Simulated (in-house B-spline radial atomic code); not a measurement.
Lr²⁺. Computed with a B-spline radial atomic code. Model: all-electron spherical atom, spin shells full or empty, radial basis limit, no spin-orbit coupling, Breit or QED, empty-state partial waves extrapolated as (l+1/2)^-4, RPA, G0W0 and static COHSEX of the highest shell as one setting changes (uncorrelated shells keep exact exchange).

Empty levels are discrete states of a finite basis, so the steps are uneven.

Without the two-electron picture change, core correlation of heavy ions comes too large.

Given: element Lr; charge 2; filled core Rn; hamiltonian one-electron scalar X2C; mean-field start r2SCAN; highest l of empty states 9; nuclear rms radius 5.9465 fm; lowest nl shells left uncorrelated 15; highest mean-field shell 7s up; box radius 17.55 bohr.

Shell: 5f 7 7, 7s 1 0 (electrons up and down).

```
highest empty level kept (hartree)  RPA correlation energy (hartree)  G0W0 level (eV)  G0W0 minus most complete (meV)  COHSEX level (eV)  linearised minus solved G0W0 (meV)
                                 3                          -0.27985          -21.696                           224.8            -22.988                                43.5
                                 6                                 ?                ?                               ?                  ?                                   ?
                              10.5                          -0.70415          -21.859                            62.3            -23.296                                46.5
                                18                          -0.78765          -21.885                            36.5            -23.375                                47.1
                                30                          -0.87554          -21.905                            15.8            -23.443                                47.6
                                54                           -0.9132          -21.914                             6.8            -23.473                                47.8
                                90                          -0.93637          -21.919                             1.8            -23.489                                47.9
                               180                                 ?                ?                               ?                  ?                                   ?
                               360                          -0.94703          -21.921                             0.1            -23.495                                  48
                               750                          -0.94749          -21.921                               0            -23.496                                  48
                              1800                          -0.94769          -21.921                               0            -23.496                                  48
                              6000                          -0.94772          -21.921                               0            -23.496                                  48
```

(1) What follows for highest empty level kept = 6?

(2) What follows for highest empty level kept = 180?

Answers

(1) RPA correlation energy -0.56013 hartree; G0W0 level -21.81 eV; G0W0 minus most complete 111.4 meV; COHSEX level -23.179 eV; linearised minus solved G0W0 45.5 meV.

(2) RPA correlation energy -0.94568 hartree; G0W0 level -21.921 eV; G0W0 minus most complete 0.5 meV; COHSEX level -23.494 eV; linearised minus solved G0W0 48 meV.

Cost: 12 timed runs behind this needed 2.5 to 3.1 s of wall time each (median 2.8 s), on one thread of Arm Neoverse N1. The hosts were shared, so the times are rough.
